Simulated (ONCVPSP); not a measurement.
# Sb (Z = 51) ONCV: all-electron and pseudo phase curves

* Element: antimony (Sb)
* Generator: ONCVPSP 4.0.1
* Type: optimised norm-conserving Vanderbilt (ONCV)
* Functional: PBEsol
* Relativity: fully relativistic
* Frozen core: [Kr] 4d10
* Valence charge: 5
* Reference configuration: 5s2 5p3
* Partial waves: 5s: rc 1.75 bohr, ncon 4, nbas 7, qcut 3 1/bohr, 2 projectors, debl 0.3 Ha; 5p: rc 2.45 bohr, ncon 4, nbas 8, qcut 2.7 1/bohr, 2 projectors, debl 0.7 Ha; d scattering state at 0.44 Ha: rc 2.50 bohr, ncon 4, nbas 7, qcut 3.6 1/bohr, 2 projectors, debl 1.6 Ha
* Local potential: polynomial inside 1.40 bohr (lpopt 5, dvloc0 1 Ha)
* Core correction: Teter function, fcfact 4.25, rcfact 1.55

Open shells are filled in proportion to 2j + 1.

In the s channel the program set the typed energies aside and used -0.473, 0.250 Ha.

The phase is arctan(r·R′/R) of the radial function R(r), unwrapped; energies in Ha, scanned from -2 to 5 Ha. A pole is an energy at which the radial function vanishes at the test radius. The pseudo phase is shifted by a multiple of π to meet the all-electron one at the reference energy, and phase errors are pseudo minus all-electron; the curves can meet again beyond the range given. Levels narrower than the energy grid can be missing from the lists of poles.

For each channel, where are the poles, and over which energies does the pseudopotential scatter like the atom?

```
channel  radius (bohr)  reference energy (Ha)  poles, all-electron  poles, pseudo  unbroken range about the reference energy with phases within 0.05 rad  phase error 1 Ha above the reference energy (rad)
      s           1.78                  -0.47                 2.82           2.86                                                        the whole range                                             +0.000
   p3/2           2.48                  -0.17                 0.98     0.98, 2.40                                                              below 2.0                                             -0.000
   p1/2           2.48                  -0.19                 0.86     0.86, 2.65                                                              below 2.0                                             -0.000
   d5/2           2.54                   0.44          -1.18, 2.02     2.02, 3.56                                                            -0.8 to 2.8                                             -0.002
   d3/2           2.54                   0.44          -1.23, 1.99     1.99, 3.41                                                            -0.9 to 2.7                                             -0.004
```

Note: ghosts flagged at negative energy: s at -9.2 eV; GHOST(+) flagged for p3/2 at 63.0 eV, d5/2 at 93.0 eV. A true bound ghost makes a file unfit for plane-wave use.

Phases in the p1/2 channel:

```csv
E (Ha),all-electron,pseudo
-1.98,1.269,1.268
-1.62,1.208,1.208
-1.26,1.101,1.101
-0.90,0.861,0.861
-0.54,0.119,0.119
-0.18,-0.948,-0.948
0.18,-1.331,-1.331
0.54,-1.486,-1.486
0.90,-1.579,-1.580
1.26,-1.655,-1.656
1.62,-1.738,-1.744
1.98,-1.861,-1.900
2.34,-2.135,-2.905
2.70,-3.095,-4.785
3.06,-4.119,-5.539
3.42,-4.407,-7.140
3.78,-4.524,-7.528
4.14,-4.588,-7.655
4.50,-4.630,-7.722
4.86,-4.662,-7.764
```

Timing: the ONCVPSP run behind this took 8.4 s of wall time on one thread (processor not recorded).
